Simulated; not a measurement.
Program: an electronic-structure code. Geometries: PBE0-D4/def2-TZVP. ΔE: electronic, gas phase. CCSD(T)/CBS adds triple-zeta CCSD(T) − MP2 to the extrapolated MP2 energy (def2 sets, frozen cores). DFT in def2-TZVPP. HSE06 is defined as in plane-wave codes. Each species was taken in one conformer, which may not be the lowest.

Reaction (isomerisation): `[CH3][Al]([NH2])[OH]` → `OC[NH][AlH2]`

`[CH3][Al]([NH2])[OH]`:

Z-matrix (Å, degrees):
```
C
Al 1 1.941
H 1 1.094 2 111.0
H 1 1.094 2 110.9 3 -118.4
H 1 1.093 2 112.4 3 120.9
N 2 1.771 1 121.8 3 -125.2
O 2 1.701 1 118.1 3 54.9
H 6 1.007 2 123.8 1 0.2
H 6 1.006 2 126.3 1 -179.7
H 7 0.955 2 124.7 1 179.5
```

`OC[NH][AlH2]`:

```xyz
10

O    -0.968   -0.645   -1.746
C    -0.935    0.160   -0.590
N     0.393    0.456   -0.141
Al    1.141    0.031    1.412
H    -0.462   -1.441   -1.557
H    -1.480    1.067   -0.874
H    -1.478   -0.316    0.238
H     0.904    0.991   -0.831
H     2.620    0.523    1.676
H     0.266   -0.826    2.415
```

```
             level  ΔE (kcal/mol)  difference from CCSD(T)/CBS
         revPBE-D4           61.4                         -6.1
           ωB97X-V           63.5                         -4.0
            B2PLYP           66.7                         -0.8
            revPBE           63.3                         -4.2
            r2SCAN           67.1                         -0.4
           r2SCAN0           67.2                         -0.3
             HSE06           64.0                         -3.5
         CAM-B3LYP           65.2                         -2.3
     CCSD/def2-SVP           57.6                         -9.9
CCSD(T)/def2-TZVPP           65.6                         -1.9
       CCSD(T)/CBS           67.5                            0
```

Question: What do rigid-rotor, harmonic-oscillator terms from PBE0-D4/def2-TZVP frequencies (298.15 K, 1 bar) make of the CCSD(T)/CBS value? (An estimate is asked.)

Answer: Computed: ΔZPE = -0.9 kcal/mol, ΔH = +65.8 kcal/mol, ΔS = -29 J/(mol·K), ΔG = +67.8 kcal/mol. Modes under 50 cm⁻¹ make the entropy rough.

Largest T1 diagnostic among the species: 0.012.

From PBE to PBE0 (25 % exact exchange), in def2-TZVPP and without D4, ΔE moves by +1.1 kcal/mol. At CCSD(T), def2-SVP lies −10.6 kcal/mol from the extrapolated value and def2-TZVPP −1.9 kcal/mol. In def2-TZVPP, CCSD(T) changes the Hartree–Fock value by +1.9 kcal/mol (the triples alone add −0.3 kcal/mol) and MP2 changes it by +5.1 kcal/mol.

CCSD(T)/CBS has its own doubt, a few kJ/mol and more with outer-core shells, so smaller differences from it don't rank the levels.

Wall-clock times of runs on species here (10 atoms): revPBE-D4/def2-TZVPP single point (2 runs), 2 to 2.2 s each; PBE-D4/def2-TZVPP single point (2 runs), 2.7 s each; CCSD(T)/def2-SVP single point (2 runs), 3.5 to 3.6 s each; wB97X-V/def2-TZVPP single point (2 runs), 7.5 to 8 s each; CCSD(T)/def2-TZVPP single point (2 runs), 60 to 79 s each; PBE0-D4/def2-TZVP vibrational analysis (2 runs), 2.1 to 2.2 min each. They ran on 2 threads of AMD EPYC 7R32 (where recorded). Some hosts were shared, so the times are rough. The program was a development build.
